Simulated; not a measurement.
Ni(bpy)Br2 (C₁₀H₈Br₂N₂Ni) was relaxed with r2SCAN-D4 (def2-SVP) in these states: neutral singlet, neutral triplet. The geometries follow in no particular order.

A:

Cartesian coordinates in Å:
```
Ni 1.224 -1.739 -0.714
N 0.020 -1.326 0.723
C -0.365 -2.144 1.723
C -1.246 -1.744 2.723
C -1.762 -0.446 2.706
C -1.370 0.405 1.677
C -0.480 -0.058 0.701
C 0.001 0.741 -0.420
C -0.369 2.069 -0.660
C 0.151 2.736 -1.765
C 1.033 2.045 -2.600
C 1.362 0.725 -2.306
N 0.862 0.071 -1.238
H 0.068 -3.149 1.689
H -1.518 -2.456 3.506
H -2.456 -0.103 3.477
H -1.750 1.427 1.627
H -1.061 2.573 0.016
H -0.126 3.773 -1.970
H 1.473 2.517 -3.482
H 2.047 0.139 -2.927
Br 2.667 -2.149 -2.463
Br 1.596 -3.905 -0.022
```

B:

```xyz
23

Ni   -1.591    1.707   -0.043
N    -1.374   -0.106    0.702
C    -2.281   -0.740    1.453
C    -2.052   -2.016    1.963
C    -0.834   -2.642    1.679
C     0.111   -1.975    0.902
C    -0.188   -0.693    0.421
C     0.715    0.127   -0.407
C     1.985   -0.273   -0.843
C     2.737    0.601   -1.626
C     2.205    1.851   -1.959
C     0.935    2.182   -1.491
N     0.220    1.343   -0.734
H    -3.211   -0.196    1.643
H    -2.816   -2.505    2.571
H    -0.620   -3.643    2.065
H     1.069   -2.444    0.673
H     2.379   -1.255   -0.576
H     3.729    0.307   -1.978
H     2.762    2.561   -2.573
H     0.463    3.142   -1.721
Br   -2.949    1.564   -1.920
Br   -1.395    3.103    1.800
```

**Question.** Judge from the bond lengths which geometry belongs to which state (an estimate).

**Answer.** A is the neutral singlet (Ni1–N2 1.919 Å, Ni1–N13 1.919 Å, C7–C8 1.458 Å); B is the neutral triplet (Ni1–N2 1.972 Å, Ni1–N13 1.972 Å, C7–C8 1.475 Å).

The restricted singlet is unstable towards broken spin symmetry in Hartree–Fock (as tested in another run); at r2SCAN-D4/def2-SVP this wasn't settled. At PBE0-D4/def2-TZVP a triplet lies 0.55 eV below the neutral singlet.

Of two timed runs behind this (r2SCAN-D4/def2-SVP relaxation; inputs of 23 atoms), the shorter needed 27 s of wall time and the longer 3 min, on 8 threads of Intel Xeon 6975P-C. Launch command: `dft run in.yaml --threads 8 --pin off --events-out ev --progress --plain --max-ram 19148MiB`. The hosts were shared, so the times are rough. The program was a development build.
